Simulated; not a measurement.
Geometry optimisation, RKS BLYP/STO-3G.

The input (input.yaml):

```yaml
crystal:
  periodic: [false, false, false]
  atoms:
    - { symbol: O, position_ang: [-2.0725, 1.0042, 0.0928] }
    - { symbol: C, position_ang: [-1.0648, 1.5251, 0.4481] }
    - { symbol: B, position_ang: [0.0948, 0.5966, 0.8432] }
    - { symbol: O, position_ang: [0.0452, -0.85, 0.844] }
    - { symbol: Si, position_ang: [0.5769, -1.3962, -0.6931] }
    - { symbol: H, position_ang: [-0.9417, 2.6206, 0.4926] }
    - { symbol: H, position_ang: [1.1589, 1.0769, 1.2588] }
    - { symbol: H, position_ang: [-0.1717, -0.7749, -1.7749] }
    - { symbol: H, position_ang: [0.463, -2.8354, -0.7156] }
    - { symbol: H, position_ang: [1.9951, -1.0181, -0.793] }
basis:
  gaussian: { orbitals: STO-3G }
hamiltonian:
  xc: blyp
relax:
  f_tol: 0.02
  max_steps: 40
scf:
  lower_state_search: "off"
```

Launched with:

```bash
$ dft run input.yaml --threads 1 --pin off --max-ram 2048MiB --backend cpu --events-out ev --progress --plain --runs-dir out
```

Task: Where does it end, and by what steps?

Result: It converged. The force dipped under the threshold on the way, but the program's further checks kept it going. Limits of this set-up: minimal basis. After 21 steps the energy has fallen by 1.662 eV; H8 moved furthest, 1.32 Å. The start is strongly strained (largest force component 9 eV/Å).

```csv
step,energy less start (eV),largest force component (eV/Å),accepted
0,0.0000,9.018,yes
1,-0.8558,1.639,yes
2,-0.8679,1.945,yes
3,-0.9874,1.685,yes
4,-1.1333,0.410,yes
5,-1.1989,0.307,yes
6,-1.2232,0.810,yes
7,-1.2431,0.424,yes
8,-1.3028,0.489,yes
9,-1.3337,0.651,yes
10,-1.4190,0.479,yes
11,-1.4986,0.645,yes
12,-1.6035,1.072,yes
13,-1.6422,0.597,yes
14,-1.6573,0.141,yes
15,-1.6609,0.072,yes
16,-1.6608,0.042,no
17,-1.6611,0.038,yes
18,-1.6614,0.007,yes
19,-1.6615,0.023,yes
20,-1.6615,0.034,yes
21,-1.6616,0.016,yes
```

```xyz
10
Properties=species:S:1:pos:R:3
O -2.459 1.624 0.492
C -1.230 1.719 0.851
B -0.040 0.703 0.437
O -0.370 -0.376 -0.312
Si 0.797 -1.568 -0.833
H -0.920 2.596 1.521
H 1.071 0.931 0.795
H 0.706 -1.619 -2.286
H 0.377 -2.836 -0.253
H 2.150 -1.225 -0.408
```

Whether the end is a true minimum wasn't checked by a vibrational analysis.

The run took 36 s on 1 thread of Arm Neoverse V2, with other jobs on the host, peak memory 0.13 GiB.
